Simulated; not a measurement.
The numbers below are computed, except where a source is named.
Bi II, configuration [Xe] 4f14 5d8 6s2 6p2 5f2 (not the ground configuration). Code: a radial shooting solver on a logarithmic mesh with Libxc functionals. Model: scalar-relativistic Kohn-Sham, PBE, spin-polarised, spherical densities, finite nucleus; open shells are filled with parallel spins first (spin-orbit coupling, left out, can overturn this in heavy ions); Fermi nuclear charge, rms radius 5.5211 fm.

Local quantities along the radius. ELF = 1/(1 + alpha^2) is the electron localisation function; alpha = (tau - tau_W)/tau_unif compares the Pauli kinetic energy density with that of the uniform gas (summed over spins). tau is taken from the large components.

| r (bohr) | ELF | alpha |
|---|---|---|
| 0.0008379 | 1.000 | 0.02132 |
| 0.001154 | 0.999 | 0.02336 |
| 0.001602 | 0.999 | 0.02674 |
| 0.002224 | 0.999 | 0.03231 |
| 0.003087 | 0.998 | 0.04192 |
| 0.004251 | 0.997 | 0.05908 |
| 0.005901 | 0.991 | 0.09447 |
| 0.008192 | 0.970 | 0.1752 |
| 0.01137 | 0.874 | 0.3795 |
| 0.01566 | 0.579 | 0.8524 |
| 0.02174 | 0.338 | 1.401 |
| 0.03018 | 0.469 | 1.063 |
| 0.04156 | 0.715 | 0.6311 |
| 0.0577 | 0.675 | 0.6941 |
| 0.08009 | 0.369 | 1.308 |
| 0.1112 | 0.522 | 0.9579 |
| 0.1531 | 0.709 | 0.6401 |
| 0.2126 | 0.346 | 1.373 |
| 0.2951 | 0.513 | 0.9747 |
| 0.4096 | 0.706 | 0.6454 |
| 0.5641 | 0.388 | 1.256 |
| 0.783 | 0.483 | 1.034 |
| 1.087 | 0.612 | 0.7961 |
| 1.509 | 0.372 | 1.299 |
| 2.078 | 0.449 | 1.107 |
| 2.885 | 0.320 | 1.458 |
| 4.005 | 0.056 | 4.113 |
| 5.515 | 0.030 | 5.665 |
| 7.656 | 0.017 | 7.671 |
| 10.63 | 0.003 | 17.31 |
| 14.75 | 0.000 | 82.90 |

On this mesh the ELF has minima near r = 0.022, 0.094, 0.25, 0.67, 1.5 bohr, which separate the shells, and maxima near 0.049 (0.74), 0.15 (0.71), 0.41 (0.71), 0.92 (0.63), 2.5 (0.46).

The calculation behind this took 0.43 s of wall time on one thread (processor not recorded).
